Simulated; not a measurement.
`BC1C=CN1` + `[SbH2][TeH]` → `[BH2][SbH][TeH]` + `C1=CNC1`  (formal exchange of groups at a B–C bond)

Gas-phase electronic energies from the program, PBE0-D4/def2-TZVP geometries. CCSD(T)/CBS is the MP2 limit (def2-TZVPP, def2-QZVPP) plus CCSD(T) − MP2 in def2-TZVPP, frozen cores. Functionals use def2-TZVPP. Elements past krypton have def2 core potentials. For Sb, Te outer-core shells are correlated without core-valence functions, which leaves a few kJ/mol of doubt a bond.

```json
{"level": "PBE0-D4", "ΔE (eV)": "0.28"}
{"level": "HF/def2-QZVPP", "ΔE (eV)": "-0.15"}
```

What does CCSD(T)/CBS give? (Estimate.)

The program gave: +0.12 eV. The listed levels differ from it by 0.16, -0.27 eV.

What do rigid-rotor, harmonic-oscillator terms from PBE0-D4/def2-TZVP frequencies (298.15 K, 1 bar) make of the CCSD(T)/CBS value? (Best estimate.)

The calculation gave: ΔZPE = +0.07 eV, ΔH = +0.20 eV, ΔS = 17 J/(mol·K), ΔG = +0.15 eV.

Largest T1 diagnostic among the species: 0.015.

From PBE to PBE0 (25 % exact exchange), in def2-TZVPP and without D4, ΔE moves by −0.07 eV. Leaving LDA and LC-ωPBE aside and taking each functional with its dispersion term where it has one, the values, not all of them listed here, spread over 0.27 eV, from BHLYP-D4 to B97M-V. LDA lies +0.23 eV from PBE without D4.

CCSD(T)/CBS has its own doubt, a few kJ/mol and more with outer-core shells, so smaller differences from it don't rank the levels.

Wall-clock times of runs on species here (5 to 11 atoms): LC-wPBE/def2-TZVPP single point (4 runs), 1.6 to 3.9 s each; BHLYP-D4/def2-TZVPP single point (4 runs), 2 to 4.5 s each; PBE0-D4/def2-TZVP relaxation (4 runs), 11 to 41 s each; PBE0-D4/def2-TZVP vibrational analysis (4 runs), 47 s to 2.8 min each. They ran on 2 threads of various Arm Neoverse and Intel Xeon processors. The hosts were shared, and the program was a development build.
